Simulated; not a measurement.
In(AsMe3)H3 (C₃H₁₂AsIn). Total charge 0; triplet. Geometry PBE-D4/def2-SVP, that of the neutral singlet; atoms count from 1.

Cartesian coordinates in Å:
```
In -2.810 -0.259 0.084
As -0.015 0.000 -0.006
C 0.793 1.272 1.252
C 1.035 -1.617 0.367
C 0.786 0.586 -1.700
H 1.895 1.292 1.142
H 0.525 0.973 2.284
H 0.380 2.280 1.059
H 0.774 -1.990 1.376
H 0.771 -2.395 -0.375
H 2.120 -1.404 0.316
H 0.515 -0.134 -2.495
H 0.373 1.578 -1.968
H 1.889 0.651 -1.614
H -3.185 1.363 -0.468
H -2.913 -0.609 1.801
H -2.932 -1.588 -1.054
```

In the def2 sets In takes a core potential; there is no spin–orbit coupling. At PBE0-D4/def2-TZVP a singlet of charge 0 lies 5.91 eV below the triplet at the same geometry.

Q: Estimate the Mulliken populations from the PBE0/def2-TZVP orbitals of the program.

A: 
```tsv
atom	charge (e)	spin (α − β)
In1	0.19	0.17
As2	0.03	1.35
C3	-0.31	0.00
C4	-0.44	0.00
C5	-0.31	0.03
H6	0.11	0.08
H7	0.13	0.03
H8	0.13	0.03
H9	0.17	0.00
H10	0.17	0.00
H11	0.16	0.02
H12	0.12	0.04
H13	0.12	0.03
H14	0.09	0.09
H15	-0.12	0.01
H16	-0.11	0.07
H17	-0.12	0.04
```
Mulliken values depend strongly on the basis.

Q: Where does the spin sit?

A: Summed by element: In 0.17, As 1.35, C 0.02, H 0.45, of 2 unpaired in all. Largest on single atoms: As2 1.35, In1 0.17, H14 0.09.

Q: And the Mayer bond orders between heavy atoms (over 0.3)?

A: In1–As2 0.50 (2.81 Å); As2–C3 0.57 (1.96 Å); As2–C4 0.96 (1.96 Å); As2–C5 0.50 (1.96 Å).
